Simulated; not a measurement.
A set of 12 reactions (ligand exchange), with CCSD(T)/CBS values in kJ/mol:

| reaction | ΔE |
| --- | --- |
| `C=CBI` + H₂Se → `C=CB[SeH]` + HI | -9.4 |
| `[NH2][Al]1[NH][SiH2]1` + HBr → `[Br][Al]1[NH][SiH2]1` + NH₃ | -81.4 |
| `[F][In]([F])[O][SiH3]` + NH₃ → `[NH2][In]([F])[F]` + `O[SiH3]` | 19.5 |
| `BN[SiH2]C` + `CBNC` → `BN(C)BC` + `C[SiH2]N` | 40.1 |
| `Cl[SiH2][S][GeH3]` + HI → `Cl[SiH2]I` + `[SH][GeH3]` | -18.3 |
| `[OH][AlH][SiH2]O` + `N[SiH3]` → `[OH][AlH][NH][SiH3]` + `O[SiH3]` | -118.1 |
| `B[Se][SiH2][SiH3]` + `OBF` → `FBO[SiH2][SiH3]` + `B[SeH]` | -18.7 |
| `[OH][SnH2][SH]` + HBr → `[OH][SnH2][Br]` + H₂S | -44.7 |
| `O[SiH2][GaH][OH]` + `BN` → `BN[SiH2]O` + `[OH][GaH2]` | -44.8 |
| `O=[CH][AlH][OH]` + HCl → `[OH][AlH][Cl]` + `C=O` | -188.2 |
| `FC1=C([SiH3])N1` + `B1CN1` → `[SiH3]N1BC1` + `FC1=CN1` | -28.7 |
| `[OH][Ga]([SH])[SiH2]F` + `C[SiH2]O` → `C[SiH2]O[SiH2]F` + `[OH][GaH][SH]` | -127.7 |

Computed with an electronic-structure code on PBE0-D4/def2-TZVP structures; ΔE is electronic, products minus reactants. CBS: MP2 limit from def2 TZ/QZ plus the TZ coupled-cluster correction, frozen cores. This one scheme is used for every species. DFT in def2-TZVPP. B3LYP here is the variant with VWN-RPA as its local correlation; programs differ in this. def2 core potentials past Kr. For Br, Ga, Ge, I, In, Se, Sn outer-core shells are correlated without core-valence functions, which leaves a few kJ/mol of doubt a bond. Scalar relativity is left out up to krypton. One conformer a species, not always the lowest.

(1) Give the mean, mean absolute and largest difference (level minus CCSD(T)/CBS, kJ/mol) for: PBE-D4, PBE0-D4, B3LYP-D4, ωB97M-V, PBE, PBE0, B3LYP, MP2/def2-TZVPP, SCS-MP2/def2-TZVPP, CCSD/def2-TZVPP, CCSD(T)/def2-TZVPP, HF/def2-QZVPP, SCS-MP2/def2-QZVPP, MP2/CBS(def2). (Estimate.)

The largest T1 diagnostic in the set is 0.017, for `[F][In]([F])[O][SiH3]` (customary mark 0.02).

CCSD(T)/CBS is a level of theory with its own doubt, and the functionals carry their triple-zeta basis error, so these figures describe this set and don't rank the functionals.

## Answers

(1) The calculation gave: 
| level | mean | mean absolute | largest |
| --- | --- | --- | --- |
| PBE-D4 | 9.0 | 11.0 | 25.8 |
| PBE0-D4 | 4.8 | 6.5 | 16.2 |
| B3LYP-D4 | 1.5 | 3.4 | 6.4 |
| ωB97M-V | -0.4 | 1.9 | -4.1 |
| PBE | 8.7 | 11.3 | 26.8 |
| PBE0 | 4.5 | 6.9 | 17.6 |
| B3LYP | 1.0 | 5.0 | -10.5 |
| MP2/def2-TZVPP | -2.1 | 3.8 | -11.6 |
| SCS-MP2/def2-TZVPP | -2.9 | 4.0 | -11.2 |
| CCSD/def2-TZVPP | -1.4 | 2.9 | -7.0 |
| CCSD(T)/def2-TZVPP | 0.2 | 2.2 | 4.6 |
| HF/def2-QZVPP | -10.4 | 13.0 | -27.5 |
| SCS-MP2/def2-QZVPP | -3.2 | 4.1 | -10.5 |
| MP2/CBS(def2) | -2.3 | 3.9 | -9.6 |

Wall-clock times of runs on species here (2 to 14 atoms): PBE-D4/def2-TZVPP single point (44 runs), 0.2 to 4.6 s each on 2 to 4 threads; B3LYP-D4/def2-TZVPP single point (44 runs), 0.25 to 9 s each on 2 to 4 threads; wB97M-V/def2-TZVPP single point (44 runs), 0.7 to 22 s each on 2 to 4 threads; CCSD(T)/def2-QZVPP single point (17 runs), 0.95 s to 8.6 min each on 2 to 4 threads, plus one NVIDIA H100 GPU for 4 of the runs; PBE0-D4/def2-TZVP relaxation (44 runs), 0.6 s to 4 min each on 2 to 4 threads, plus one NVIDIA H100 GPU for one of the runs; PBE0-D4/def2-TZVP vibrational analysis (42 runs), 1.5 s to 4.7 min each on 2 to 4 threads, plus one NVIDIA H100 GPU for one of the runs. They ran on various AMD EPYC, Arm Neoverse and Intel Xeon processors (where recorded). Some hosts and some GPUs were shared, and the program was a development build.
